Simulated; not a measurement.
Geometry optimisation, RKS B3LYP/def2-SVP.

Input file:

```yaml
crystal:
  periodic: [false, false, false]
  atoms:
    - { symbol: Ge, position_ang: [-0.114641, -0.201384, -0.088189] }
    - { symbol: Cl, position_ang: [-0.235195, -0.407749, 2.112657] }
    - { symbol: O, position_ang: [1.561153, -0.15976, -0.62934] }
    - { symbol: H, position_ang: [1.994745, -1.003086, -0.439368] }
    - { symbol: O, position_ang: [-0.859033, 1.300061, -0.629268] }
    - { symbol: H, position_ang: [-1.821495, 1.253054, -0.549911] }
    - { symbol: H, position_ang: [-0.858154, -1.430034, -0.639896] }
    - { symbol: Br, position_ang: [1.668826, 2.708645, 1.087972] }
    - { symbol: H, position_ang: [1.183595, 1.729754, 2.119342] }
basis:
  gaussian: { orbitals: def2-SVP }
hamiltonian:
  xc: b3lyp
relax:
  f_tol: 0.03
  max_steps: 50
output:
  orbitals: {}
```

Run as:

```bash
$ dft run input.yaml --threads 4 --pin off --max-ram 5120MiB --backend cpu --events-out ev --progress --plain --runs-dir out
```

Task: Where does it end, and by what steps?

Result: The run ended unconverged. The force dipped under the threshold on the way, but the program's further checks kept it going. After 49 steps the energy has fallen by 0.460 eV; H4 moved furthest, 1.40 Å.

| step | energy less start (eV) | largest force component (eV/Å) | accepted |
| --- | --- | --- | --- |
| 0 | 0.0000 | 1.195 | yes |
| 2 | -0.1819 | 0.159 | yes |
| 4 | -0.2168 | 0.604 | yes |
| 6 | -0.2587 | 0.134 | yes |
| 8 | -0.2657 | 0.128 | yes |
| 10 | -0.2787 | 0.093 | yes |
| 12 | -0.2867 | 0.162 | yes |
| 14 | -0.2917 | 0.142 | yes |
| 16 | -0.3034 | 0.322 | yes |
| 18 | -0.3112 | 0.172 | yes |
| 20 | -0.3394 | 0.178 | yes |
| 22 | -0.3484 | 0.117 | yes |
| 24 | -0.3612 | 0.270 | yes |
| 26 | -0.3796 | 0.507 | yes |
| 28 | -0.4117 | 0.367 | yes |
| 30 | -0.4370 | 0.255 | yes |
| 32 | -0.4417 | 0.119 | yes |
| 34 | -0.4434 | 0.024 | yes |
| 36 | -0.4438 | 0.168 | yes |
| 38 | -0.4446 | 0.033 | yes |
| 40 | -0.4173 | 1.376 | no |
| 42 | -0.4456 | 0.406 | no |
| 44 | -0.4492 | 0.065 | yes |
| 46 | -0.4520 | 0.235 | yes |
| 48 | -0.4595 | 0.052 | yes |
| 49 | -0.4560 | 0.610 | no |

```xyz
9
Properties=species:S:1:pos:R:3
Ge -0.325 -0.509 -0.134
Cl -0.416 -0.239 2.055
O 1.368 -0.424 -0.616
H 1.830 0.381 -0.328
O -1.326 0.751 -0.866
H -1.089 1.651 -0.600
H -0.886 -1.867 -0.525
Br 2.098 2.495 1.327
H 1.266 1.551 2.030
```

Run time: 79 s on 4 threads of Intel(R) Xeon(R) 6975P-C (Granite Rapids) (shared host), peak memory 0.42 GiB.
